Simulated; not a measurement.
CH6AlNSi can be A, `[AlH2][CH]1N[SiH2]1`, or B, `C[SiH]1[NH][AlH]1`.

Program: an electronic-structure code. Geometries: PBE0-D4/def2-TZVP. ΔE: electronic, gas phase. CCSD(T)/CBS is the MP2 limit (def2-TZVPP, def2-QZVPP) plus CCSD(T) − MP2 in def2-TZVPP, frozen cores. DFT in def2-TZVPP.

(1) Which isomer does CCSD(T)/CBS put lower? Give the gap. (Estimate.)

(2) Give E(B) − E(A) in kJ/mol with CCSD(T)/def2-TZVPP, ωB97M-V, BLYP-D4, CCSD/def2-TZVPP, PBE0-D4, LDA (SPW92), r2SCAN-D4. (An estimate is asked.)

(3) Does the order hold for the free energy at 298.15 K (harmonic terms from PBE0-D4)? (An estimate is asked.)

Largest T1 diagnostic: 0.013.

Results:

(1) The program gave: B, by 187.3 kJ/mol.

(2) Computed: CCSD(T)/def2-TZVPP -187.4, ωB97M-V -183.9, BLYP-D4 -181.8, CCSD/def2-TZVPP -187.7, PBE0-D4 -191.3, LDA (SPW92) -194.7, r2SCAN-D4 -192.1. None reverses the order clearly.

(3) Computed: Yes: G(B) − G(A) = -170.2 kJ/mol.

In def2-TZVPP, CCSD(T) changes the Hartree–Fock value by −5.0 kJ/mol (the triples alone add +0.3 kJ/mol) and MP2 changes it by −5.6 kJ/mol. At CCSD(T), def2-SVP lies +5.8 kJ/mol from the extrapolated value and def2-TZVPP −0.2 kJ/mol.

Wall times of runs on species here (10 atoms): CCSD(T)/def2-SVP single point (2 runs), 2.6 to 3.1 s each; PBE0-D4/def2-TZVP vibrational analysis (2 runs), 2.3 to 2.9 min each. They ran on 2 threads of Arm Neoverse V2. The hosts were shared with other jobs. The program was a development build.
